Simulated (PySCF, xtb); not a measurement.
In(F)(Cl)2(OH2) (Cl2FH2InO), SMILES O.[F][In]([Cl])[Cl] (of its parts, which are bonded in the computed structure), neutral, multiplicity 1.

Harmonic wavenumbers (cm⁻¹) from GFN2-xTB run with xtb 6.7.1 at its own minimum, in rising order: 41, 65, 71, 83, 106, 153, 211, 273, 322, 329, 389, 504, 1451, 3463, 3524.

Problem. What does PBE-D3(BJ)/def2-SVP in PySCF give at its own minimum? (An estimate is asked for; the answer gives what the named calculation found.)

Solution. 69, 82, 88, 111, 200, 295, 339, 386, 395, 542, 567, 841, 1565, 3322, 3699. Paired by order, the mean absolute difference is 120 cm⁻¹ and the zero-point energies are 15.7 and 17.9 kcal/mol.
